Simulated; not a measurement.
Input (r2SCAN0/def2-TZVPD):

Input:
```yaml
crystal:
  periodic: [false, false, false]
  atoms:
    - {symbol: F, position_ang: [-0.00000000, -0.00000000, -1.11767544]}
    - {symbol: S, position_ang: [0.00000000, 0.00000000, 0.62869244]}
basis:
  gaussian:
    orbitals: def2-TZVPD
hamiltonian:
  xc: {name: r2SCAN0}
total_charge: -1
output: {forces: true}
```

End of the output:

```
WARN dft: RAYON_NUM_THREADS=1 ignored (pool sized by the plan → 1); use --threads N
Functional definition: r2SCAN0
integrals: 0.02 GiB planned
512 factors; their error is unknown
mean field: 0.20 GiB planned
mean field evaluation 1: about -13544.9644 eV, gradient 6.1e1 eV
mean field evaluation 2: about -13537.4448 eV, gradient 9.7e1 eV
mean field evaluation 4: about -13551.4286 eV, gradient 2.0e0 eV
mean field evaluation 8: about -13551.4731 eV, gradient 2.3e-2 eV
mean field -13551.47309531 eV, -498.0074507341 hartree, gradient 2.5e-5 eV, S^2 0.000000; 0 other end points of the search recorded, 0 dependent functions left out
the calculation of the forces begins
reference -13551.47310699 eV, -498.0074511635 hartree; 13, 13 occupied and 73, 73 virtual orbitals, 512 factors
Total energy: -13551.47310699 eV, -498.0074511635 hartree
Atom 0 at    -0.000000    -0.000000    -1.117675 Å, force    -0.000000     0.000000     0.851948 eV/Å
Atom 1 at     0.000000     0.000000     0.628692 Å, force     0.000000    -0.000000    -0.851948 eV/Å
Dipole moment:    -0.000000    -0.000000    -0.223460 e Å
```
